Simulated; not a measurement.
Neutral meitnerium, 109 electrons, occupied as [Hg] 5f14 6p5 6d7 7s2 7p1 (a chosen configuration; the ground configuration is not known). All-electron calculation, non-relativistic Kohn-Sham, r2SCAN, spin-unpolarised, spherical densities, point nucleus; meta-GGA in the generalised Kohn-Sham scheme; relativity is left out, which matters for an element this heavy. Program: a radial shooting solver on a logarithmic mesh with Libxc functionals.

Radial electron density D(r) = 4 pi r^2 rho(r):

```
   r/bohr * D(r) (the largest magnitude, 212, reaches the edge; | marks zero)
 0.001045 |  *
  0.00145 |    *
 0.002013 |       *
 0.002794 |            *
 0.003879 |                   *
 0.005385 |                           *
 0.007475 |                                 *
  0.01038 |                                    *
   0.0144 |                                  *
     0.02 |                                  *
  0.02776 |                                           *
  0.03853 |                                                     *
  0.05349 |                                                  *
  0.07426 |                                               *
   0.1031 |                                                      *
   0.1431 |                                             *
   0.1986 |                                        *
   0.2758 |                                      *
   0.3828 |                 *
   0.5272 |                  *
   0.7318 |            *
    1.016 |     *
     1.41 |   *
    1.958 | *
    2.718 |*
    3.773 *
    5.237 *
     7.27 *
    10.09 *
    14.01 *
```

D(r) has 5 maxima, at r = 0.0105, 0.0428, 0.106, 0.233, 0.553 bohr, and minima at 0.0173, 0.0685, 0.178, 0.428 bohr, inside which lie 1.88, 11.39, 31.72, 61.85 electrons.

Run time: the calculation behind this took 0.11 s on one thread (processor not recorded).
